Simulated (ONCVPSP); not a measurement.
**uranium (U): ONCV pseudisation with PBE, fully relativistic reference atom.**

* Element: uranium (U)
* Generator: ONCVPSP 4.0.1
* Type: optimised norm-conserving Vanderbilt (ONCV)
* Functional: PBE
* Relativity: fully relativistic
* Frozen core: [Xe] 4f14 5d10
* Valence charge: 14
* Reference configuration: 5f2 6s2 6p6 6d2 7s2
* Partial waves: 6s+7s: rc 2.40 bohr, ncon 4, nbas 7, qcut 6.4 1/bohr, 2 projectors; 6p: rc 2.30 bohr, ncon 4, nbas 8, qcut 6.4 1/bohr, 3 projectors, debl 2.7 Ha; 6d: rc 3.60 bohr, ncon 4, nbas 9, qcut 4.3 1/bohr, 1 projector; 5f: rc 1.30 bohr, ncon 3, nbas 7, qcut 9.4 1/bohr, 2 projectors, debl 2 Ha
* Local potential: polynomial inside 1.10 bohr (lpopt 5, dvloc0 3 Ha)
* Core correction: none

Open shells are filled in proportion to 2j + 1.

Question: Estimate the cutoffs (Ha) at which the residual kinetic energy of the hardest occupied pseudo-wave falls to 1 and 0.1 mHa per electron.

Answer: 44 Ha and 126 Ha.

Question: What does a ghost test show?

Answer: Ghosts flagged at negative energy: s at -273.5 eV, d5/2 at -8.6 eV, d3/2 at -1.69 eV; GHOST(+) flagged for p3/2 at 36.7 eV, p1/2 at 116.3 eV. A true bound ghost makes a file unfit for plane-wave use.

Question: Which valence shell sets the plane-wave cutoff?

Answer: 5f: 44 Ha for 1 mHa per electron, against 13 Ha for 6p.

Its largest configuration-test error is +0.8 meV (5f2 6s2 6p6 6d1 7s2). 3 of 4 tests not solved or not reliable.

Cost: the ONCVPSP run behind this took 7.4 s (wall time) on one thread (processor not recorded).
